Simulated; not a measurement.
All-electron atom: Ts in [Rn] 5f14 6d10 7s2 7p5 (a chosen configuration; the ground configuration is not known).

Method: non-relativistic Kohn-Sham, MS2 meta-GGA, spin-polarised, spherical densities, point nucleus; open shells are filled with parallel spins first (spin-orbit coupling, left out, can overturn this in heavy ions); meta-GGA in the generalised Kohn-Sham scheme; relativity is left out, which matters for an element this heavy; computed with a radial shooting solver on a logarithmic mesh with Libxc functionals.

Energy parts (eV):
part                       energy
total                 -1235497.42
kinetic                1235304.45
electron-nucleus      -2923997.26
Hartree                 470625.16
exchange-correlation    -17429.79

Orbitals (lengths in bohr, moments of r in powers of bohr; r(max) is where P^2 peaks; r(90%) holds 90 % of the orbital's charge):
| orbital | occ. | eigenvalue (eV) | r(90%) | r(max) |
|---|---|---|---|---|
| 1s up | 1 | -165561.0 | 0.0229 | 0.008575 |
| 1s down | 1 | -165561.0 | 0.0229 | 0.008575 |
| 2s up | 1 | -30178.22 | 0.0818 | 0.04609 |
| 2s down | 1 | -30178.21 | 0.0818 | 0.04609 |
| 2p up | 3 | -29414.05 | 0.0725 | 0.03559 |
| 2p down | 3 | -29414.04 | 0.0725 | 0.03559 |
| 3s up | 1 | -8274.733 | 0.190 | 0.1228 |
| 3s down | 1 | -8274.726 | 0.190 | 0.1228 |
| 3p up | 3 | -7881.953 | 0.183 | 0.1145 |
| 3p down | 3 | -7881.944 | 0.183 | 0.1145 |
| 3d up | 5 | -7152.674 | 0.163 | 0.08844 |
| 3d down | 5 | -7152.666 | 0.163 | 0.08844 |
| 4s up | 1 | -2416.055 | 0.380 | 0.2596 |
| 4s down | 1 | -2416.047 | 0.380 | 0.2596 |
| 4p up | 3 | -2219.893 | 0.379 | 0.2550 |
| 4p down | 3 | -2219.883 | 0.379 | 0.2550 |
| 4d up | 5 | -1852.363 | 0.374 | 0.2410 |
| 4d down | 5 | -1852.353 | 0.374 | 0.2410 |
| 4f up | 7 | -1333.807 | 0.352 | 0.1963 |
| 4f down | 7 | -1333.798 | 0.352 | 0.1963 |
| 5s up | 1 | -635.8390 | 0.723 | 0.5030 |
| 5s down | 1 | -635.8375 | 0.723 | 0.5030 |
| 5p up | 3 | -547.3375 | 0.742 | 0.5090 |
| 5p down | 3 | -547.3330 | 0.742 | 0.5090 |
| 5d up | 5 | -385.8622 | 0.786 | 0.5206 |
| 5d down | 5 | -385.8507 | 0.786 | 0.5206 |
| 5f up | 7 | -175.3120 | 0.892 | 0.5406 |
| 5f down | 7 | -175.2861 | 0.892 | 0.5406 |
| 6s up | 1 | -124.1003 | 1.45 | 0.9858 |
| 6s down | 1 | -124.1037 | 1.45 | 0.9859 |
| 6p up | 3 | -92.3680 | 1.56 | 1.034 |
| 6p down | 3 | -92.3719 | 1.56 | 1.034 |
| 6d up | 5 | -39.7974 | 1.89 | 1.164 |
| 6d down | 5 | -39.7584 | 1.89 | 1.164 |
| 7s up | 1 | -13.8798 | 3.59 | 2.211 |
| 7s down | 1 | -13.1434 | 3.58 | 2.195 |
| 7p up | 3 | -6.8942 | 4.27 | 2.522 |
| 7p down | 2 | -6.2052 | 4.34 | 2.530 |

The highest occupied level is 7p down at -6.205 eV. The spin density at the nucleus is -0.669 e/bohr^3 (1s -0.031, 2s -0.003, 3s 0.020, 4s 0.022, 5s 0.056, 6s 0.310, 7s -1.045). Virial ratio -V/T = 2.00016. The density falls to 0.001 e/bohr^3 at r = 4.97 bohr. The electron density at the nucleus is 1.165e+06 e/bohr^3.

The run behind this took 0.34 s of wall time on one thread (processor not recorded).
